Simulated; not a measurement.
Consider the ligand exchange at a B–C bond: `OB/[C]([AlH2])=C\Cl` + `CC(=N)S` → `CC(=N)SBO` + `[AlH2]/[CH]=C/Cl`.

Program: an electronic-structure code. Geometries: PBE0-D4/def2-TZVP. ΔE: electronic, gas phase. CBS: MP2 limit from def2 TZ/QZ plus the TZ coupled-cluster correction, frozen cores. Double bonds are as drawn, so ΔE can hold a change between cis and trans. DFT in def2-TZVPP. B3LYP here is the variant with VWN-RPA as its local correlation; programs differ in this. Each species was taken in one conformer, which may not be the lowest.

```json
{"level": "PBE-D4", "ΔE (kJ/mol)": "-45.6", "difference from CCSD(T)/CBS": "-1.3"}
{"level": "r2SCAN-D4", "ΔE (kJ/mol)": "-46.5", "difference from CCSD(T)/CBS": "-2.2"}
{"level": "PBE0-D4", "ΔE (kJ/mol)": "-45.0", "difference from CCSD(T)/CBS": "-0.7"}
{"level": "B3LYP-D4", "ΔE (kJ/mol)": "-42.4", "difference from CCSD(T)/CBS": "1.9"}
{"level": "ωB97X-V", "ΔE (kJ/mol)": "-43.6", "difference from CCSD(T)/CBS": "0.7"}
{"level": "ωB97M-V", "ΔE (kJ/mol)": "-42.5", "difference from CCSD(T)/CBS": "1.8"}
{"level": "B2PLYP", "ΔE (kJ/mol)": "-44.4", "difference from CCSD(T)/CBS": "-0.1"}
{"level": "PBE", "ΔE (kJ/mol)": "-46.9", "difference from CCSD(T)/CBS": "-2.6"}
{"level": "r2SCAN", "ΔE (kJ/mol)": "-46.8", "difference from CCSD(T)/CBS": "-2.5"}
{"level": "PBE0", "ΔE (kJ/mol)": "-46.1", "difference from CCSD(T)/CBS": "-1.8"}
{"level": "B3LYP", "ΔE (kJ/mol)": "-44.4", "difference from CCSD(T)/CBS": "-0.1"}
{"level": "HF/def2-TZVPP", "ΔE (kJ/mol)": "-42.5", "difference from CCSD(T)/CBS": "1.8"}
{"level": "MP2/def2-TZVPP", "ΔE (kJ/mol)": "-43.9", "difference from CCSD(T)/CBS": "0.4"}
{"level": "SCS-MP2/def2-TZVPP", "ΔE (kJ/mol)": "-43.0", "difference from CCSD(T)/CBS": "1.3"}
{"level": "CCSD/def2-TZVPP", "ΔE (kJ/mol)": "-42.2", "difference from CCSD(T)/CBS": "2.1"}
{"level": "CCSD(T)/def2-TZVPP", "ΔE (kJ/mol)": "-43.3", "difference from CCSD(T)/CBS": "1.0"}
{"level": "HF/def2-QZVPP", "ΔE (kJ/mol)": "-42.3", "difference from CCSD(T)/CBS": "2.0"}
{"level": "MP2/def2-QZVPP", "ΔE (kJ/mol)": "-44.4", "difference from CCSD(T)/CBS": "-0.1"}
{"level": "SCS-MP2/def2-QZVPP", "ΔE (kJ/mol)": "-43.6", "difference from CCSD(T)/CBS": "0.7"}
{"level": "HF/CBS(def2)", "ΔE (kJ/mol)": "-42.3", "difference from CCSD(T)/CBS": "2.0"}
{"level": "MP2/CBS(def2)", "ΔE (kJ/mol)": "-44.9", "difference from CCSD(T)/CBS": "-0.6"}
{"level": "CCSD/CBS(def2)", "ΔE (kJ/mol)": "-43.2", "difference from CCSD(T)/CBS": "1.1"}
{"level": "CCSD(T)/CBS", "ΔE (kJ/mol)": "-44.3", "difference from CCSD(T)/CBS": "0"}
```

Largest T1 diagnostic among the species: 0.014.

CCSD(T)/CBS has its own doubt, a few kJ/mol and more with outer-core shells, so smaller differences from it don't rank the levels.

Wall times of runs on species here (8 to 12 atoms): PBE-D4/def2-TZVPP single point (4 runs), 1.2 to 3.5 s each on 2 to 4 threads; B3LYP-D4/def2-TZVPP single point (4 runs), 1.9 to 7 s each on 2 to 4 threads; B97M-V/def2-TZVPP single point (2 runs), 3.5 to 9 s each on 2 threads; wB97M-V/def2-TZVPP single point (4 runs), 4.2 to 15 s each on 2 to 4 threads; PBE0-D4/def2-TZVP relaxation (4 runs), 8 to 65 s each on 2 to 4 threads; CCSD(T)/def2-TZVPP single point (4 runs), 23 s to 5.2 min each on 2 to 4 threads. They ran on various AMD EPYC and Arm Neoverse processors. The hosts were shared, and the program was a development build.
